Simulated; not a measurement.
Initial-state core-level shifts of the californium ion Cf3+ when its valence configuration changes from [Rn] 5f9. Calculated with a radial shooting solver on a logarithmic mesh with Libxc functionals: scalar-relativistic Kohn-Sham, PBE, spin-polarised, spherical densities, point nucleus; open shells are filled with parallel spins first (spin-orbit coupling, left out, can overturn this in heavy ions). Shifts are changes of the shell-averaged eigenvalues in eV (positive: less bound).

| valence | 2s | 3p | 4s | 4p |
|---|---|---|---|---|
| 5f8 7p1 | -9.413 | -9.756 | -9.681 | -9.664 |
| 5f7 7p2 | -19.331 | -20.070 | -19.880 | -19.839 |
| 5f8.5 7s0.5 | -3.867 | -4.035 | -4.000 | -3.993 |
| 5f7 6d2 | -11.839 | -12.689 | -12.531 | -12.492 |
| 5f5 7p4 | -41.312 | -42.996 | -42.398 | -42.274 |
| 5f6 6d1 7p2 | -26.150 | -27.405 | -27.065 | -26.990 |
| 5f5 6d2 7p2 | -33.171 | -34.989 | -34.465 | -34.351 |
| 5f8 7s1 | -7.887 | -8.236 | -8.157 | -8.141 |
| 5f6 7p3 | -29.993 | -31.184 | -30.816 | -30.739 |

Timing: 10 timed runs behind this took 0.33 to 0.35 s of wall time each (median 0.34 s), on one thread (processor not recorded).
